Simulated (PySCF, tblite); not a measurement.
Isomers of C6H7ClP2, one GFN2-xTB conformer each. Single-point energies are computed at PBE0/pcSseg-1 (PySCF, gas phase, no added dispersion term), electronic only.

Question: Rank them by PBE0/pcSseg-1 energy, lowest first (kJ/mol).
A. `Cc1cpc(Cl)pc1C`
B. `CC1=PC(C)=C(Cl)P=C1`

Answer: B (0.0), A (1.9).

Neighbours about 10 kJ/mol apart or less (Cc1cpc(Cl)c(C)p1 and Cc1cpc(Cl)pc1C) can change places with a better method, another conformer or zero-point energy. GFN2-xTB itself gives, in the same order: 0.0, 10.5. Both levels put the same isomer lowest.

Q: Which frontier levels, dipoles and rotational constants go with these structures?

A: 
```
          SMILES  HOMO (eV, PBE0/pcSseg-1)  LUMO (eV)  dipole (D)       A, B, C (MHz)
Cc1cpc(Cl)c(C)p1                     -6.93      -2.50        1.90  1728, 788.8, 545.2
  Cc1cpc(Cl)pc1C                     -7.13      -2.13        4.08  1819, 745.2, 532.1
```

Q: What happens when harmonic zero-point energies from GFN2-xTB frequencies are added?

A: 
```tsv
SMILES	ZPE (kJ/mol)	electronic (kJ/mol)	with ZPE (kJ/mol)
Cc1cpc(Cl)c(C)p1	291.7	0.0	0.0
Cc1cpc(Cl)pc1C	293.5	1.9	3.7
```

The zero-point energies span 1.8 kJ/mol. The order is unchanged.

Q: As an exercise, what shares would exp(−E/RT) give at 2000 K from these electronic energies alone (no entropy, no degeneracies)?

A: RT = 16.629 kJ/mol: Cc1cpc(Cl)c(C)p1 52.8 %, Cc1cpc(Cl)pc1C 47.2 %.

Wall-clock times with 16 atoms in the input, where recorded: PBE0/pcSseg-1 NMR shielding in PySCF (2 runs), 36 s to 2.1 min each. They ran on one thread of Arm Neoverse V2 (where recorded). The times give a sense of scale. Some hosts were shared with other jobs.
